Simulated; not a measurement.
Reactions of CH₃B₂Cl₂N (`ClB(Cl)B1CN1`).

Gas-phase electronic energies from the program, PBE0-D4/def2-TZVP geometries. CBS: MP2 limit from def2 TZ/QZ plus the TZ coupled-cluster correction, frozen cores. This one scheme is used for every species, atoms too. DFT in def2-TZVPP. Open shells (•) are unrestricted, without spin–orbit coupling. Spin–orbit coupling would lower the free atoms: a little for B, C, Cl. def2 core potentials past Kr. For I, Se outer-core shells are correlated without core-valence functions, so the limit isn't a true one: a few kJ/mol of doubt a bond, and 10 to 20 or more in all where bonds break to atoms. Scalar relativity is left out up to krypton. Each species was taken in one conformer, which may not be the lowest.

| reaction | PBE-D4 (kcal/mol) | B97M-V (kcal/mol) | CCSD(T)/CBS(def2) (kcal/mol) |
| --- | --- | --- | --- |
| `ClB(Cl)B1CN1` + CH₃OH → `CB(Cl)Cl` + `OB1CN1` | -47.6 | -51.7 | -49.9 |
| `ClB(Cl)B1CN1` → 2 B• + C• + 2 Cl• + 3 H• + N• | 862.1 | 838.0 | 819.2 |
| `ClB(Cl)B1CN1` + `OCC(F)(F)F` → `FC(F)(F)COB(Cl)Cl` + `B1CN1` | -25.9 | -28.9 | -28.9 |
| `ClB(Cl)B1CN1` + `[SiH3]Cl` → `Cl[SiH2]B1CN1` + `ClBCl` | 0.9 | 1.6 | 0.3 |
| `ClB(Cl)B1CN1` + `C[SeH]` → `C[Se]B(Cl)Cl` + `B1CN1` | -16.1 | -15.5 | -17.8 |
| `ClB(Cl)B1CN1` + H–F → `FB(Cl)Cl` + `B1CN1` | -28.6 | -33.0 | -29.9 |
| `ClB(Cl)B1CN1` + H₂S → `SB(Cl)Cl` + `B1CN1` | -15.4 | -15.7 | -16.1 |
| `ClB(Cl)B1CN1` + HI → `ClB(Cl)I` + `B1CN1` | -10.6 | -9.4 | -12.5 |
| `ClB(Cl)B1CN1` + H₂ → `B1CN1` + `ClBCl` | -1.6 | -3.3 | -4.7 |
| `ClB(Cl)B1CN1` + H–F → `FB1CN1` + `ClBCl` | -23.4 | -27.5 | -24.8 |

Largest T1 diagnostic: 0.014, for B•.

Wall-clock times of runs on species here (2 to 11 atoms): PBE-D4/def2-TZVPP single point (20 runs), 0.1 to 16 s each on 2 to 4 threads, plus one NVIDIA H100 GPU for one of the runs; PBE0-D4/def2-TZVP vibrational analysis (20 runs), 0.15 s to 3.8 min each on 2 to 4 threads, plus one NVIDIA H100 GPU for one of the runs. They ran on various AMD EPYC, Arm Neoverse and Intel Xeon processors (where recorded). Some hosts and some GPUs were shared, and the program was a development build.
